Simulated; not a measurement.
Problem. These are the eigenvalues of the occupied orbitals of an atom or ion with whole-number occupations (eV). All-electron calculation, scalar-relativistic Kohn-Sham, PBEsol, spin-polarised, spherical densities, finite nucleus; Fermi nuclear charge, rms radius of each element as measured or else 0.836 A^(1/3) + 0.57 fm. Program: a radial shooting solver on a logarithmic mesh with Libxc functionals.

| orbital | eigenvalue |
|---|---|
| 1s up | -206788.2 |
| 1s down | -206788.2 |
| 2s up | -42680.57 |
| 2s down | -42680.56 |
| 2p up | -31415.32 |
| 2p down | -31415.30 |
| 3s up | -11519.70 |
| 3s down | -11519.69 |
| 3p up | -8526.589 |
| 3p down | -8526.577 |
| 3d up | -6811.231 |
| 3d down | -6811.220 |
| 4s up | -3339.777 |
| 4s down | -3339.762 |
| 4p up | -2372.640 |
| 4p down | -2372.624 |
| 4d up | -1721.070 |
| 4d down | -1721.053 |
| 4f up | -1129.928 |
| 4f down | -1129.912 |
| 5s up | -893.8351 |
| 5s down | -893.8059 |
| 5p up | -569.3135 |
| 5p down | -569.2856 |
| 5d up | -329.3844 |
| 5d down | -329.3487 |
| 6s up | -176.3637 |
| 6s down | -176.2873 |
| 5f up | -111.6916 |
| 5f down | -111.6431 |
| 6p up | -85.7213 |
| 6p down | -85.6551 |
| 6d up | -21.6759 |
| 6d down | -21.3372 |
| 7s up | -18.7940 |
| 7s down | -17.6989 |
| 7p up | -4.8247 |

Which element is it, and in what charge state? The configuration may be excited. Open shells, if any, are filled with parallel spins first.

Solution. Z = 115, moscovium, charge 0: Mc in [Rn] 5f14 6d10 7s2 7p3. The list shows which subshells hold electrons but not how many an open one holds; the 1s level, -7599.3 hartree, gives Z - s = 123.3 by -(Z - s)^2/2, which with screening and relativity narrows Z to a few neighbours, and the depths of the outer levels then fix element, charge and occupations together.

Timing: the calculation behind this took 0.43 s (wall time) on one thread (processor not recorded).
